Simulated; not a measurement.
Spin states of [CH2I]+, started from a rough xTB geometry. Each multiplicity (1, 3) was relaxed separately, from its own r2SCANh/def2-TZVP with def2 ECPs geometry; that of the singlet:

```xyz
4

C     -0.2142    -0.0023    -0.0010
I      1.7213     0.0184     0.0083
H     -0.7635     0.9338    -0.0300
H     -0.7436    -0.9499     0.0228
```

Charge 1. Energies are electronic, without zero-point terms. Only these multiplicities were tried. The multiplicity alone is fixed; the spatial state is the one that the search reached.

Results with frozen-core CCSD(T)/def2-TZVP with def2 ECPs (restricted for the singlet, unrestricted otherwise):

```csv
state,ΔE (kcal/mol),<S²> of the reference,point group,bonding,Hessian
singlet,0.0,0.00,C2v,"same bonds, trigonal planar",minimum
triplet,42.7,2.02,Cs,"same bonds, pyramidal, angles summing to 354°",minimum
```

- singlet: distances C1–I2 1.942 Å, C1–H3 1.088 Å, C1–H4 1.088 Å; angles at C1 120, 120, 121°.
- triplet: distances C1–I2 2.040 Å, C1–H3 1.087 Å, C1–H4 1.087 Å; angles at C1 115, 115, 124°.

Frozen orbitals beyond the core potentials: 5. Spin–orbit coupling is left out, which matters for heavy atoms.
singlet: The log notes that the restricted HF determinant, a minimum among restricted ones, is lowered by spin polarisation, as is common in HF with low-lying triplets, stretched bonds or diradicals.
singlet: The T1 diagnostic is 0.027, a warning sign for a single-reference method.
